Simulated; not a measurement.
The numbers below are computed, except where a source is named.
Neutral zirconium, configuration [Ar] 3d10 4s2 4p5.75 4d2 5s2 5p0.25 (fractional occupations, a model configuration). Code: a radial shooting solver on a logarithmic mesh with Libxc functionals. Model: scalar-relativistic Kohn-Sham, exchange-only PBE, spin-unpolarised, spherical densities, point nucleus.

X-ray form factor f0, the Fourier transform of the density (f0(0) = 40):

sin(theta)/lambda (1/angstrom)  f0 (electrons)
0.05                                    38.793
0.1                                     36.257
0.15                                    33.640
0.2                                     31.260
0.25                                    29.084
0.3                                     27.081
0.4                                     23.631
0.5                                     20.901
0.6                                     18.680
0.8                                     14.975
1                                       11.880
1.25                                     9.020
1.5                                      7.250
2                                        5.553

The run behind this took 0.14 s on one thread (processor not recorded).
